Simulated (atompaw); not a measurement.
## PBE PAW (atompaw) dataset for Fr (Z = 87), scalar-relativistic all-electron reference.

Input for atompaw 4.2.0.5:

```
Fr 87
GGA-PBE scalarrelativistic loggrid 2001 logderivrange -4 5 226
7 7 5 4 0 0
7 0 1
7 1 0
0 0 0
c
c
c
c
c
v
v
c
c
c
c
v
v
c
c
c
c
2
3.00 2.75 2.85 1.95
n
n
y
-0.05
y
2.55
n
custom polynom2 7 10 vanderbiltortho sinc
3 0 ultrasoft
2.95
3.00
3.00
3.00
3.00
3.00
PWSCFOUT
UPFDX 0.0125d0 UPFXMIN -7.d0 UPFZMESH 87.d0
END
```

Command:

```bash
atompaw < Fr.input > Fr.log
```

Resulting log (summary file):

```
Completed calculations for Fr (AE)

 Exchange-correlation type: GGA, Perdew-Burke-Ernzerhof

 Radial integration grid is logarithmic
 r0 =   7.9439872E-05 h =   6.9112689E-03   n =      2001 rmax =   8.0000000E+01

 Scalar relativistic calculation

 AEatom converged in 109 iterations
   nz     =  87.00
   delta  =       1.160172401537E-14

 All Electron Orbital energies:
  n  l      occupancy      energy
  1  0      2.0000000E+00 -7.4542579E+03
  2  0      2.0000000E+00 -1.3636450E+03
  3  0      2.0000000E+00 -3.3637033E+02
  4  0      2.0000000E+00 -8.1383084E+01
  5  0      2.0000000E+00 -1.6300936E+01
  6  0      2.0000000E+00 -2.0914564E+00
  7  0      1.0000000E+00 -1.5945477E-01
  2  1      6.0000000E+00 -1.1521223E+03
  3  1      6.0000000E+00 -2.7678586E+02
  4  1      6.0000000E+00 -6.1890360E+01
  5  1      6.0000000E+00 -1.0550295E+01
  6  1      6.0000000E+00 -8.9726716E-01
  7  1      0.0000000E+00 -4.4502017E-02
  3  2      1.0000000E+01 -2.2077143E+02
  4  2      1.0000000E+01 -4.0818921E+01
  5  2      1.0000000E+01 -4.2350020E+00
  4  3      1.4000000E+01 -1.7946375E+01

 Total energy
   Total                    :   -48517.20280015064782

 ---
 Completed calculations for Fr (SC)

 Exchange-correlation type: GGA, Perdew-Burke-Ernzerhof

 Radial integration grid is logarithmic
 r0 =   7.9439872E-05 h =   6.9112689E-03   n =      2001 rmax =   8.0000000E+01

 Scalar relativistic calculation

 SCatom converged in   4 iterations
   nz     =  87.00
   delta  =       1.875750572708E-16

 Valence Electron Orbital energies:
  n  l      occupancy      energy
   6  0      2.0000000E+00 -2.0914564E+00
   7  0      1.0000000E+00 -1.5945477E-01
   6  1      6.0000000E+00 -8.9726717E-01
   7  1      0.0000000E+00 -4.4502018E-02

 Total energy
   Total                    :   -48517.20280014102900
   Valence                  :     -885.40972022558981

 PAW parameters:
       lmax =            2
         rc =    3.0016088881595420
        irc =         1526
   rc_shape =    2.7627068055727597
    rc_vloc =    2.8598473431756375
    rc_core =    1.9554798521318308
   Vloc: Non norm-conserving form with l= 3;e=   0.0000E+00
   Projector type: improved polynomial pseudization + Vanderbilt ortho.
   Sinc^2 compensation charge shape zeroed at   2.7627E+00

 Number of basis functions     6
 No.   n  nodes  l      Energy         Cp coeff         Occ
  1    6    5    0   -0.2091456E+01  0.1174358E+01  0.2000000E+01
  2    7    6    0   -0.1594548E+00  0.1168759E+02  0.1000000E+01
  3    6    4    1   -0.8972672E+00  0.2449828E+01  0.6000000E+01
  4    7    5    1   -0.4450202E-01  0.1422767E+03  0.0000000E+00
  5  999    3    2   -0.5000000E-01  0.9045789E+00  0.0000000E+00
  6  999    4    2    0.2550000E+01  0.2571765E+00  0.0000000E+00

 Eigenvalues of overlap operator (in the basis of projectors):
    1        7.42719122E-01
    2        1.69792339E+00
    3        2.07155568E+00
    4        4.52525117E+01
    5        2.15569618E+03
    6        1.95583732E+04

 Orbital leakage outside PAW augmentation regions
   orb  is_core?  %out_of_sphere
   1 0    T           0.00
   2 0    T           0.00
   3 0    T          -0.00
   4 0    T           0.00
   5 0    T           0.00
   6 0    F           3.23
   7 0    F          93.42
   2 1    T           0.00
   3 1    T          -0.00
   4 1    T          -0.00
   5 1    T           0.00
   6 1    F          16.23
   7 1    F          97.93
   3 2    T           0.00
   4 2    T           0.00
   5 2    T           0.03
   4 3    T           0.00

 Summary of PAW energies
   Total valence energy     :   -885.40975580113968
   Smooth energy            :      0.00480471709339
   One center               :   -885.41456051823309
   Smooth kinetic           :      4.32911528927507
   Vloc energy              :     -2.85193665379997
   Smooth exch-corr         :     -6.32455123182115
   One-center xc            :   -849.41116847468902
```

The run took about 1.7 min on one core of a shared server CPU.
